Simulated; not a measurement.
## Nudged elastic band run: H9NOSi2

The input (input.yaml):

```yaml
crystal:
  periodic: [false, false, false]
  atoms:
    - { symbol: Si, position_ang: [-0.251878, -0.309591, -0.113048] }
    - { symbol: H, position_ang: [-0.483812, -0.402404, 1.353875] }
    - { symbol: O, position_ang: [1.366537, -0.374199, -0.461668] }
    - { symbol: Si, position_ang: [2.511002, -1.501979, -0.866767] }
    - { symbol: H, position_ang: [1.904664, -2.582271, -1.694827] }
    - { symbol: H, position_ang: [3.581463, -0.82289, -1.639009] }
    - { symbol: H, position_ang: [3.098261, -2.109364, 0.358744] }
    - { symbol: H, position_ang: [-0.810964, 0.969171, -0.619137] }
    - { symbol: H, position_ang: [-0.950155, -1.447795, -0.776193] }
    - { symbol: "N", position_ang: [1.568221, 2.328808, 1.340167] }
    - { symbol: H, position_ang: [1.91977, 1.607022, 0.712718] }
    - { symbol: H, position_ang: [0.818169, 2.79981, 0.837372] }
    - { symbol: H, position_ang: [1.128822, 1.839183, 2.118672] }
basis:
  gaussian: { orbitals: "6-31G*" }
hamiltonian:
  xc: r2scan
neb:
  order_check: false
  images: 5
  f_tol: 0.03
  max_iterations: 60
  final_atoms:
    - { symbol: Si, position_ang: [0.11228358, 0.55959558, -0.61797302] }
    - { symbol: H, position_ang: [1.41891753, -0.26592184, 2.82485585] }
    - { symbol: O, position_ang: [1.4187947, -0.24672405, -1.25200746] }
    - { symbol: Si, position_ang: [2.40725207, -1.54158296, -1.00524268] }
    - { symbol: H, position_ang: [2.03704163, -2.66217623, -1.91258156] }
    - { symbol: H, position_ang: [3.81477929, -1.14949906, -1.28289718] }
    - { symbol: H, position_ang: [2.31722699, -2.02852466, 0.40338988] }
    - { symbol: H, position_ang: [-0.6908764, 1.00678603, -1.7802333] }
    - { symbol: H, position_ang: [-0.6245792, -0.37460857, 0.27483899] }
    - { symbol: "N", position_ang: [0.45325672, 1.95498096, 0.32180122] }
    - { symbol: H, position_ang: [0.79400158, 1.86791877, 1.27110537] }
    - { symbol: H, position_ang: [0.80597782, 2.79839117, -0.11422485] }
    - { symbol: H, position_ang: [1.13602368, 0.07486586, 3.42006774] }
  initial_path:
    images:
      - { positions_ang: [[-0.251878, -0.309591, -0.113048], [-0.483812, -0.402404, 1.353875], [1.366537, -0.374199, -0.461668], [2.511002, -1.501979, -0.866767], [1.904664, -2.582271, -1.694827], [3.581463, -0.82289, -1.639009], [3.098261, -2.109364, 0.358744], [-0.810964, 0.969171, -0.619137], [-0.950155, -1.447795, -0.776193], [1.568221, 2.328808, 1.340167], [1.91977, 1.607022, 0.712718], [0.818169, 2.79981, 0.837372], [1.128822, 1.839183, 2.118672]] }
      - { positions_ang: [[-0.16779214, -0.20768683, -0.07850824], [-0.32721894, -0.26907325, 1.50275444], [1.44068312, -0.2491963, -0.49317886], [2.50813604, -1.45888833, -0.86951949], [1.82989667, -2.50546869, -1.65651775], [3.60400338, -0.88648833, -1.66084312], [3.05643501, -2.05548798, 0.3664384], [-0.76973666, 1.04107707, -0.58011914], [-0.85995839, -1.36449582, -0.68415901], [1.41260914, 2.11152592, 1.1156106], [1.93103466, 1.58462643, 0.90241674], [0.81204933, 2.75139287, 0.68794646], [0.92995879, 1.50166425, 1.99857796]] }
      - { positions_ang: [[-0.08370628, -0.10578265, -0.04396848], [-0.17062588, -0.13574251, 1.65163387], [1.51482924, -0.1241936, -0.52468973], [2.50527009, -1.41579766, -0.87227198], [1.75512934, -2.42866638, -1.61820849], [3.62654376, -0.95008666, -1.68267724], [3.01460901, -2.00161197, 0.37413281], [-0.72850931, 1.11298314, -0.54110128], [-0.76976178, -1.28119664, -0.59212502], [1.25699727, 1.89424383, 0.8910542], [1.94229932, 1.56223086, 1.09211549], [0.80592966, 2.70297574, 0.53852093], [0.73109557, 1.1641455, 1.87848392]] }
      - { positions_ang: [[0.00037958, -0.00387848, -0.00942872], [-0.01403282, -0.00241176, 1.80051331], [1.58897536, 0.0008091, -0.55620059], [2.50240413, -1.372707, -0.87502448], [1.68036201, -2.35186407, -1.57989924], [3.64908414, -1.01368499, -1.70451136], [2.97278302, -1.94773595, 0.38182721], [-0.68728197, 1.18488921, -0.50208341], [-0.67956517, -1.19789746, -0.50009103], [1.10138541, 1.67696175, 0.66649781], [1.95356397, 1.5398353, 1.28181423], [0.79980999, 2.6545586, 0.38909539], [0.53223236, 0.82662675, 1.75838987]] }
      - { positions_ang: [[0.03768091, 0.18394621, -0.21227682], [0.4636173, -0.09024845, 2.14196082], [1.53224847, -0.08170195, -0.78813622], [2.47068678, -1.42899898, -0.91843054], [1.79925522, -2.45530146, -1.69079335], [3.70431586, -1.05895635, -1.5639733], [2.75426434, -1.97466552, 0.38901477], [-0.68848011, 1.12552148, -0.92813337], [-0.66123651, -0.92346783, -0.24178102], [0.88534251, 1.76963482, 0.55159895], [1.56704318, 1.64919645, 1.27824461], [0.80186593, 2.70250279, 0.22132198], [0.73349613, 0.57603979, 2.3122825]] }
      - { positions_ang: [[0.07498225, 0.3717709, -0.41512492], [0.94126742, -0.17808515, 2.48340833], [1.47552159, -0.164213, -1.02007184], [2.43896942, -1.48529097, -0.96183661], [1.91814842, -2.55873884, -1.80168745], [3.75954757, -1.1042277, -1.42343524], [2.53574566, -2.00159509, 0.39620233], [-0.68967826, 1.06615376, -1.35418334], [-0.64290786, -0.6490382, 0.01652899], [0.66929962, 1.86230789, 0.43670008], [1.18052238, 1.75855761, 1.27467499], [0.80392188, 2.75044698, 0.05354856], [0.93475991, 0.32545282, 2.86617512]] }
      - { positions_ang: [[0.11228358, 0.55959558, -0.61797302], [1.41891753, -0.26592184, 2.82485585], [1.4187947, -0.24672405, -1.25200746], [2.40725207, -1.54158296, -1.00524268], [2.03704163, -2.66217623, -1.91258156], [3.81477929, -1.14949906, -1.28289718], [2.31722699, -2.02852466, 0.40338988], [-0.6908764, 1.00678603, -1.7802333], [-0.6245792, -0.37460857, 0.27483899], [0.45325672, 1.95498096, 0.32180122], [0.79400158, 1.86791877, 1.27110537], [0.80597782, 2.79839117, -0.11422485], [1.13602368, 0.07486586, 3.42006774]] }
```

Run as:

```bash
$ dft run input.yaml --threads 2 --pin off --max-ram 3072MiB --backend cpu --events-out ev --progress --plain --runs-dir out
```

Output, in part (warnings, iteration lines, the closing report on the highest movable image, with atoms numbered from 0):

```
NEB end point (image 0): max|allowed force component| = 2.970e-2 eV/Å (the criterion of neb.relax_end_points is 1.000e-2)
NEB end point (image 6): max|allowed force component| = 7.542e-3 eV/Å (the criterion of neb.relax_end_points is 1.000e-2)
NEB iter   1: max|band force component| = 2.132e1 eV/Å  barrier→ = 4.8878 eV  barrier← = 5.3003 eV  Δτ_max = 0.2000 Å  (185 SCF iters)
NEB iter   2: max|band force component| = 5.401e0 eV/Å  barrier→ = 2.8984 eV  barrier← = 3.3110 eV  Δτ_max = 0.2000 Å  (152 SCF iters)
NEB iter   3: max|band force component| = 2.581e0 eV/Å  barrier→ = 2.2110 eV  barrier← = 2.6236 eV  Δτ_max = 0.2000 Å  (154 SCF iters)
NEB iter   4: max|band force component| = 2.121e0 eV/Å  barrier→ = 1.7903 eV  barrier← = 2.2028 eV  Δτ_max = 0.1998 Å  (144 SCF iters)
NEB iter   5: max|band force component| = 1.515e0 eV/Å  barrier→ = 1.1865 eV  barrier← = 1.5990 eV  Δτ_max = 0.1731 Å  (135 SCF iters)
NEB iter   6: max|band force component| = 1.363e0 eV/Å  barrier→ = 0.9818 eV  barrier← = 1.3944 eV  Δτ_max = 0.1100 Å  (141 SCF iters)
NEB iter   7: max|band force component| = 5.783e-1 eV/Å  barrier→ = 1.0193 eV  barrier← = 1.4319 eV  Δτ_max = 0.1273 Å  (138 SCF iters)
NEB iter   8: max|band force component| = 8.908e-1 eV/Å  barrier→ = 0.9284 eV  barrier← = 1.3410 eV  Δτ_max = 0.0646 Å  (137 SCF iters)
NEB iter   9: max|band force component| = 7.902e-1 eV/Å  barrier→ = 0.8968 eV  barrier← = 1.3094 eV  Δτ_max = 0.0645 Å  (140 SCF iters)
NEB iter  10: max|band force component| = 1.295e0 eV/Å  barrier→ = 0.7910 eV  barrier← = 1.2036 eV  CI = image 2  Δτ_max = 0.0644 Å  (140 SCF iters)
NEB iter  11: max|band force component| = 1.390e0 eV/Å  barrier→ = 0.9825 eV  barrier← = 1.3950 eV  CI = image 2  Δτ_max = 0.1301 Å  (139 SCF iters)
NEB iter  12: max|band force component| = 1.855e0 eV/Å  barrier→ = 1.4065 eV  barrier← = 1.8191 eV  CI = image 2  Δτ_max = 0.1305 Å  (138 SCF iters)
NEB iter  13: max|band force component| = 1.845e0 eV/Å  barrier→ = 1.6879 eV  barrier← = 2.1005 eV  CI = image 2  Δτ_max = 0.2000 Å  (139 SCF iters)
NEB iter  14: max|band force component| = 1.168e0 eV/Å  barrier→ = 1.9833 eV  barrier← = 2.3959 eV  CI = image 2  Δτ_max = 0.1794 Å  (139 SCF iters)
NEB iter  15: max|band force component| = 1.767e0 eV/Å  barrier→ = 2.2025 eV  barrier← = 2.6151 eV  CI = image 2  Δτ_max = 0.0880 Å  (140 SCF iters)
NEB iter  16: max|band force component| = 1.149e0 eV/Å  barrier→ = 2.1346 eV  barrier← = 2.5471 eV  CI = image 2  Δτ_max = 0.0849 Å  (139 SCF iters)
NEB iter  17: max|band force component| = 5.405e-1 eV/Å  barrier→ = 2.0159 eV  barrier← = 2.4285 eV  CI = image 2  Δτ_max = 0.0554 Å  (138 SCF iters)
NEB iter  18: max|band force component| = 3.035e-1 eV/Å  barrier→ = 1.9920 eV  barrier← = 2.4046 eV  CI = image 2  Δτ_max = 0.1306 Å  (140 SCF iters)
NEB iter  19: max|band force component| = 3.727e-1 eV/Å  barrier→ = 1.9776 eV  barrier← = 2.3901 eV  CI = image 2  Δτ_max = 0.0654 Å  (140 SCF iters)
NEB iter  20: max|band force component| = 1.693e-1 eV/Å  barrier→ = 1.9681 eV  barrier← = 2.3806 eV  CI = image 2  Δτ_max = 0.0878 Å  (143 SCF iters)
NEB iter  21: max|band force component| = 1.045e-1 eV/Å  barrier→ = 1.9635 eV  barrier← = 2.3760 eV  CI = image 2  Δτ_max = 0.1220 Å  (140 SCF iters)
NEB iter  22: max|band force component| = 1.647e-1 eV/Å  barrier→ = 1.9564 eV  barrier← = 2.3689 eV  CI = image 2  Δτ_max = 0.0613 Å  (139 SCF iters)
NEB iter  23: max|band force component| = 1.977e-1 eV/Å  barrier→ = 1.9493 eV  barrier← = 2.3619 eV  CI = image 2  Δτ_max = 0.0613 Å  (140 SCF iters)
NEB iter  24: max|band force component| = 1.641e-1 eV/Å  barrier→ = 1.9405 eV  barrier← = 2.3531 eV  CI = image 2  Δτ_max = 0.0611 Å  (140 SCF iters)
NEB iter  25: max|band force component| = 1.677e-1 eV/Å  barrier→ = 1.9304 eV  barrier← = 2.3430 eV  CI = image 2  Δτ_max = 0.1221 Å  (139 SCF iters)
NEB iter  26: max|band force component| = 1.708e-1 eV/Å  barrier→ = 1.9046 eV  barrier← = 2.3172 eV  CI = image 2  Δτ_max = 0.1221 Å  (139 SCF iters)
NEB iter  27: max|band force component| = 2.086e-1 eV/Å  barrier→ = 1.8779 eV  barrier← = 2.2905 eV  CI = image 2  Δτ_max = 0.1229 Å  (140 SCF iters)
NEB iter  28: max|band force component| = 2.547e-1 eV/Å  barrier→ = 1.8451 eV  barrier← = 2.2577 eV  CI = image 2  Δτ_max = 0.1227 Å  (139 SCF iters)
NEB iter  29: max|band force component| = 3.317e-1 eV/Å  barrier→ = 1.8104 eV  barrier← = 2.2230 eV  CI = image 2  Δτ_max = 0.1223 Å  (140 SCF iters)
NEB iter  30: max|band force component| = 3.717e-1 eV/Å  barrier→ = 1.7732 eV  barrier← = 2.1858 eV  CI = image 2  Δτ_max = 0.1222 Å  (141 SCF iters)
NEB iter  31: max|band force component| = 4.404e-1 eV/Å  barrier→ = 1.7323 eV  barrier← = 2.1448 eV  CI = image 2  Δτ_max = 0.1997 Å  (139 SCF iters)
NEB iter  32: max|band force component| = 4.620e-1 eV/Å  barrier→ = 1.6752 eV  barrier← = 2.0878 eV  CI = image 2  Δτ_max = 0.1999 Å  (136 SCF iters)
NEB iter  33: max|band force component| = 4.070e-1 eV/Å  barrier→ = 1.6121 eV  barrier← = 2.0247 eV  CI = image 2  Δτ_max = 0.1550 Å  (140 SCF iters)
NEB iter  34: max|band force component| = 4.985e-1 eV/Å  barrier→ = 1.6456 eV  barrier← = 2.0582 eV  CI = image 2  Δτ_max = 0.0782 Å  (138 SCF iters)
NEB iter  35: max|band force component| = 6.254e-1 eV/Å  barrier→ = 1.6248 eV  barrier← = 2.0374 eV  CI = image 2  Δτ_max = 0.0390 Å  (141 SCF iters)
NEB iter  36: max|band force component| = 4.015e-1 eV/Å  barrier→ = 1.6218 eV  barrier← = 2.0344 eV  CI = image 2  Δτ_max = 0.0780 Å  (142 SCF iters)
NEB iter  37: max|band force component| = 1.651e-1 eV/Å  barrier→ = 1.6158 eV  barrier← = 2.0284 eV  CI = image 2  Δτ_max = 0.0487 Å  (142 SCF iters)
NEB iter  38: max|band force component| = 1.048e-1 eV/Å  barrier→ = 1.6152 eV  barrier← = 2.0278 eV  CI = image 2  Δτ_max = 0.0595 Å  (141 SCF iters)
NEB iter  39: max|band force component| = 1.005e-1 eV/Å  barrier→ = 1.6145 eV  barrier← = 2.0270 eV  CI = image 2  Δτ_max = 0.0298 Å  (143 SCF iters)
NEB iter  40: max|band force component| = 5.736e-2 eV/Å  barrier→ = 1.6134 eV  barrier← = 2.0259 eV  CI = image 2  Δτ_max = 0.0149 Å  (141 SCF iters)
NEB iter  41: max|band force component| = 4.142e-2 eV/Å  barrier→ = 1.6121 eV  barrier← = 2.0247 eV  CI = image 2  Δτ_max = 0.0149 Å  (143 SCF iters)
NEB iter  42: max|band force component| = 3.534e-2 eV/Å  barrier→ = 1.6113 eV  barrier← = 2.0239 eV  CI = image 2  Δτ_max = 0.0149 Å  (143 SCF iters)
NEB iter  43: max|band force component| = 2.714e-2 eV/Å  barrier→ = 1.6106 eV  barrier← = 2.0231 eV  CI = image 2  Δτ_max = 0.0000 Å  (273 SCF iters)
Total energy: -19434.15406896 eV, -714.1919890916 hartree
Atom 0 at     0.368564     0.109282     0.305047 Å, force    -0.009048    -0.025086    -0.019126 eV/Å
Atom 1 at    -0.930205     0.742648     1.467413 Å, force     0.011994    -0.001349     0.008190 eV/Å
Atom 2 at     1.750125    -0.181318    -0.644307 Å, force    -0.012938    -0.028047     0.017868 eV/Å
Atom 3 at     2.484045    -1.508218    -1.278237 Å, force     0.006838     0.012864    -0.006836 eV/Å
Atom 4 at     1.719265    -2.078659    -2.426944 Å, force    -0.000655     0.002648    -0.001225 eV/Å
Atom 5 at     3.837494    -1.125360    -1.765663 Å, force     0.000585     0.001078     0.000778 eV/Å
Atom 6 at     2.639295    -2.588736    -0.257357 Å, force    -0.000590    -0.001580    -0.003216 eV/Å
Atom 7 at    -0.678740     0.270137    -0.732157 Å, force     0.008190     0.001143     0.000165 eV/Å
Atom 8 at     0.397283    -1.038561     1.246310 Å, force     0.000016     0.006723    -0.004707 eV/Å
Atom 9 at     1.000576     1.713190     1.061809 Å, force    -0.021804     0.035015    -0.002016 eV/Å
Atom 10 at     1.903516     1.669541     1.535969 Å, force    -0.011327    -0.004347     0.012604 eV/Å
Atom 11 at     0.986057     2.517449     0.434484 Å, force     0.008471    -0.007811    -0.006945 eV/Å
Atom 12 at    -0.077174     1.492107     1.604533 Å, force     0.020266     0.008748     0.004466 eV/Å
Dipole moment:     0.329958     0.487323     0.132837 e Å
```

The run converged. A structure lower than the last end lies on the path between it and the top, so the climb from that side starts below the end, which may itself be a saddle point or a shallow side well. Neighbouring images differ by up to 2.0 eV, so the band resolves the path poorly. A vibrational analysis at the climbing image gives one clearly imaginary mode, 1388i cm⁻¹: a first-order saddle point. The orbitals stay closed-shell, which can raise the energy where a bond breaks towards radicals; this wasn't checked here.

Final band (atoms are numbered from 1 in the order of the input):

| image | path coordinate (Å) | energy (kcal/mol) | Si1–H2 (Å) | N10–H13 (Å) | Si1–N10 (Å) |
| --- | --- | --- | --- | --- | --- |
| 0 | 0.00 | 0.0 | 1.49 | 1.02 | 3.52 |
| 1 | 2.46 | 1.6 | 1.48 | 1.02 | 3.35 |
| 2 | 4.92 | 37.1 | 1.85 | 1.23 | 1.88 |
| 3 | 7.20 | -9.7 | 3.73 | 2.75 | 1.72 |
| 4 | 9.48 | -10.0 | 4.27 | 2.88 | 1.72 |
| 5 | 11.76 | -9.9 | 4.25 | 3.24 | 1.72 |
| 6 | 14.05 | -9.5 | 3.77 | 3.69 | 1.72 |

Time of the run: 13 min on 2 threads of Arm Neoverse V2, with other jobs on the host, peak memory 0.15 GiB.
